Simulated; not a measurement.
Reactions of `[OH][Ge]([Cl])([Cl])[Cl]`.

Calculated with an electronic-structure code (gas phase, PBE0-D4/def2-TZVP geometries, no zero-point term in ΔE). CCSD(T)/CBS adds triple-zeta CCSD(T) − MP2 to the extrapolated MP2 energy (def2 sets, frozen cores). This one scheme is used for every species. DFT in def2-TZVPP. def2 core potentials past Kr. For Br, Ge, I outer-core shells are correlated without core-valence functions, which leaves a few kJ/mol of doubt a bond. Scalar relativity is left out up to krypton. One conformer a species, not always the lowest.

```
                                                                                   reaction  ωB97X-V (kcal/mol)  r2SCAN-D4 (kcal/mol)  MP2/CBS(def2) (kcal/mol)  CCSD(T)/CBS(def2) (kcal/mol)
    `[OH][Ge]([Cl])([Cl])[Cl]` + `[F][Ge][Br]` → `[Cl][Ge]([Cl])([Cl])[Br]` + `[OH][Ge][F]`                -1.5                  -0.4                      -2.5                          -1.3
                   `[OH][Ge]([Cl])([Cl])[Cl]` + `N=CF` → `[OH][GeH]([Cl])[Cl]` + `N=C(F)Cl`                27.8                  26.5                      29.5                          28.9
       `[OH][Ge]([Cl])([Cl])[Cl]` + `CC(F)[SiH3]` → `[SiH3][Ge]([Cl])([Cl])[Cl]` + `CC(O)F`                 3.0                   2.2                       4.9                           3.6
                          `[OH][Ge]([Cl])([Cl])[Cl]` + HI → `[Cl][Ge]([Cl])([Cl])[I]` + H₂O                -7.8                  -8.8                     -13.3                         -10.6
`[OH][Ge]([Cl])([Cl])[Cl]` + `C#C[SiH](C)OC` → `C[O][Ge]([OH])([Cl])[Cl]` + `C#C[SiH](C)Cl`                 5.6                   5.8                       4.9                           5.1
```

Largest T1 diagnostic: 0.015, for `[OH][Ge][F]`.

Wall times of runs on species here (2 to 14 atoms): PBE0-D4/def2-TZVPP single point (16 runs), 0.2 to 10 s each on 2 to 4 threads, plus one NVIDIA H100 GPU for 2 of the runs; PBE0-D4/def2-TZVP vibrational analysis (15 runs), 0.8 s to 3.9 min each on 2 to 4 threads, plus one NVIDIA H100 GPU for one of the runs. They ran on various AMD EPYC, Arm Neoverse and Intel Xeon processors (where recorded). Some hosts and some GPUs were shared, and the program was a development build.
